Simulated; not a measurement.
Bk2+, 95 electrons, occupied as [Hg] 5f9 6p5 7p1 (not the ground configuration).

Calculated with a radial shooting solver on a logarithmic mesh with Libxc functionals: scalar-relativistic Kohn-Sham, SCAN, spin-polarised, spherical densities, finite nucleus; open shells are filled with parallel spins first (spin-orbit coupling, left out, can overturn this in heavy ions); meta-GGA in the generalised Kohn-Sham scheme; Fermi nuclear charge, rms radius 5.82 fm (estimated from 0.836 A^(1/3) + 0.57 fm).

Energy parts (eV):
| part | energy |
|---|---|
| total | -872159.72 |
| kinetic | 1048960.42 |
| electron-nucleus | -2227337.42 |
| Hartree | 320391.75 |
| exchange-correlation | -14174.47 |

Orbitals (lengths in bohr, moments of r in powers of bohr; <r^-3> diverges for s and p1/2; r(max) is where P^2 peaks; r(90%) holds 90 % of the orbital's charge):
1s up: occ. 1; eigenvalue (eV) -132216.3; r(max) 0.007358; <r^2> 0.0002247; r(90%) 0.0235
1s down: occ. 1; eigenvalue (eV) -132216.2; r(max) 0.007358; <r^2> 0.0002247; r(90%) 0.0235
2s up: occ. 1; eigenvalue (eV) -25290.71; r(max) 0.04441; <r^2> 0.003330; r(90%) 0.0827
2s down: occ. 1; eigenvalue (eV) -25290.63; r(max) 0.04441; <r^2> 0.003330; r(90%) 0.0827
2p up: occ. 3; eigenvalue (eV) -20605.58; r(max) 0.03856; <r^-3> 59730; <r^2> 0.003068; r(90%) 0.0819
2p down: occ. 3; eigenvalue (eV) -20605.49; r(max) 0.03856; <r^-3> 59740; <r^2> 0.003068; r(90%) 0.0819
3s up: occ. 1; eigenvalue (eV) -6524.501; r(max) 0.1261; <r^2> 0.02133; r(90%) 0.201
3s down: occ. 1; eigenvalue (eV) -6523.920; r(max) 0.1261; <r^2> 0.02133; r(90%) 0.201
3p up: occ. 3; eigenvalue (eV) -5235.517; r(max) 0.1302; <r^-3> 14810; <r^2> 0.02339; r(90%) 0.212
3p down: occ. 3; eigenvalue (eV) -5234.850; r(max) 0.1302; <r^-3> 14810; <r^2> 0.02339; r(90%) 0.212
3d up: occ. 5; eigenvalue (eV) -4202.263; r(max) 0.1069; <r^-3> 1560; <r^2> 0.01960; r(90%) 0.200
3d down: occ. 5; eigenvalue (eV) -4201.650; r(max) 0.1069; <r^-3> 1560; <r^2> 0.01960; r(90%) 0.200
4s up: occ. 1; eigenvalue (eV) -1735.942; r(max) 0.2802; <r^2> 0.09729; r(90%) 0.420
4s down: occ. 1; eigenvalue (eV) -1735.440; r(max) 0.2803; <r^2> 0.09730; r(90%) 0.420
4p up: occ. 3; eigenvalue (eV) -1314.446; r(max) 0.3017; <r^-3> 4006; <r^2> 0.1151; r(90%) 0.459
4p down: occ. 3; eigenvalue (eV) -1314.004; r(max) 0.3018; <r^-3> 4005; <r^2> 0.1151; r(90%) 0.459
4d up: occ. 5; eigenvalue (eV) -919.3478; r(max) 0.3045; <r^-3> 389.5; <r^2> 0.1250; r(90%) 0.487
4d down: occ. 5; eigenvalue (eV) -918.7989; r(max) 0.3045; <r^-3> 389.4; <r^2> 0.1249; r(90%) 0.486
4f up: occ. 7; eigenvalue (eV) -513.6568; r(max) 0.2622; <r^-3> 88.79; <r^2> 0.1204; r(90%) 0.495
4f down: occ. 7; eigenvalue (eV) -512.8006; r(max) 0.2623; <r^-3> 88.80; <r^2> 0.1203; r(90%) 0.495
5s up: occ. 1; eigenvalue (eV) -410.0550; r(max) 0.5748; <r^2> 0.4054; r(90%) 0.848
5s down: occ. 1; eigenvalue (eV) -407.9023; r(max) 0.5743; <r^2> 0.4047; r(90%) 0.847
5p up: occ. 3; eigenvalue (eV) -277.1601; r(max) 0.6419; <r^-3> 994.0; <r^2> 0.5178; r(90%) 0.964
5p down: occ. 3; eigenvalue (eV) -274.5140; r(max) 0.6407; <r^-3> 998.6; <r^2> 0.5175; r(90%) 0.964
5d up: occ. 5; eigenvalue (eV) -144.2803; r(max) 0.7173; <r^-3> 80.99; <r^2> 0.7054; r(90%) 1.14
5d down: occ. 5; eigenvalue (eV) -141.1630; r(max) 0.7154; <r^-3> 81.28; <r^2> 0.7067; r(90%) 1.15
6s up: occ. 1; eigenvalue (eV) -75.1611; r(max) 1.215; <r^2> 1.970; r(90%) 1.89
6s down: occ. 1; eigenvalue (eV) -72.9127; r(max) 1.210; <r^2> 1.969; r(90%) 1.89
6p up: occ. 3; eigenvalue (eV) -44.3249; r(max) 1.460; <r^-3> 152.4; <r^2> 3.018; r(90%) 2.35
6p down: occ. 2; eigenvalue (eV) -41.7221; r(max) 1.465; <r^-3> 153.4; <r^2> 3.066; r(90%) 2.38
5f up: occ. 7; eigenvalue (eV) -24.6121; r(max) 0.8992; <r^-3> 9.181; <r^2> 1.697; r(90%) 1.89
5f down: occ. 2; eigenvalue (eV) -21.1153; r(max) 0.9018; <r^-3> 9.053; <r^2> 1.772; r(90%) 1.94
7p up: occ. 1; eigenvalue (eV) -12.3626; r(max) 3.817; <r^-3> 20.91; <r^2> 19.02; r(90%) 5.84

The highest occupied level is 7p up at -12.363 eV. The electron density at the nucleus is 1.054e+07 e/bohr^3 (large components only). Spin moment in Bohr magnetons: 7.

The run behind this took 0.41 s of wall time on one thread (processor not recorded).
